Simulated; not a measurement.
Reactions of `C[NH][InH][F]`.

Isolated molecules relaxed with PBE0-D4/def2-TZVP; ΔE leaves out vibrations. CBS: MP2 limit from def2 TZ/QZ plus the TZ coupled-cluster correction, frozen cores. This one scheme is used for every species, atoms too. DFT in def2-TZVPP. B3LYP here is the variant with VWN-RPA as its local correlation; programs differ in this. Open shells (•) are unrestricted, without spin–orbit coupling. Spin–orbit coupling would lower the free atoms: a little for C, F; strongly for In. Elements past krypton have def2 core potentials. Bonds to Ge, I, In are less sure, by a few kJ/mol each and by 10 to 20 or more in all where they break to atoms, as the def2 sets lack core-valence functions. Scalar relativity is left out up to krypton. One conformer a species, not always the lowest.

```tsv
reaction	B3LYP-D4 (kcal/mol)	HF/CBS(def2) (kcal/mol)	CCSD/CBS(def2) (kcal/mol)	CCSD(T)/CBS(def2) (kcal/mol)
`C[NH][InH][F]` + `[Cl][GeH3]` → `[F][InH2]` + `C[NH][GeH2][Cl]`	-2.4	-3.3	-0.8	-0.5
`C[NH][InH][F]` + `C[BH][GeH2][Cl]` → `C[NH][In]([CH3])[F]` + `[BH2][GeH2][Cl]`	8.8	6.6	6.9	7.0
`C[NH][InH][F]` + H₂ → `[F][InH2]` + CH₃NH₂	-2.1	-8.4	-1.1	0.4
`C[NH][InH][F]` + `CC(=O)OC(C)C` → `CC(C)[O][InH][F]` + `CNC(C)=O`	-5.1	-2.9	-4.0	-4.3
`C[NH][InH][F]` → C• + F• + 5 H• + In• + N•	689.7	478.9	684.7	696.0
`C[NH][InH][F]` + `FB(F)Cl` → `[F][InH][Cl]` + `CNB(F)F`	-36.3	-42.6	-35.6	-34.3
`C[NH][InH][F]` + CH₄ → `C[NH][InH][CH3]` + H–F	24.9	27.9	22.8	22.3
`C[NH][InH][F]` + HI → `[F][InH][I]` + CH₃NH₂	-31.0	-37.3	-31.6	-30.8
`C[NH][InH][F]` + HCl → `[F][InH][Cl]` + CH₃NH₂	-24.5	-30.9	-23.8	-22.9
`C[NH][InH][F]` + `CC(C)N` → `CC(C)[NH][InH][F]` + CH₃NH₂	-0.6	0.8	-0.8	-1.1
```

Largest T1 diagnostic: 0.016, for `[F][InH2]`.

Wall times of runs on species here (2 to 17 atoms): PBE0-D4/def2-TZVPP single point (23 runs), 0.05 to 9 s each on 2 to 4 threads, plus one NVIDIA H100 GPU for 3 of the runs; PBE0-D4/def2-TZVP vibrational analysis (18 runs), 0.15 s to 3.2 min each on 2 to 4 threads, plus one NVIDIA H100 GPU for one of the runs. They ran on various AMD EPYC, Arm Neoverse and Intel Xeon processors (where recorded). Some hosts and some GPUs were shared with other jobs. The program was a development build.
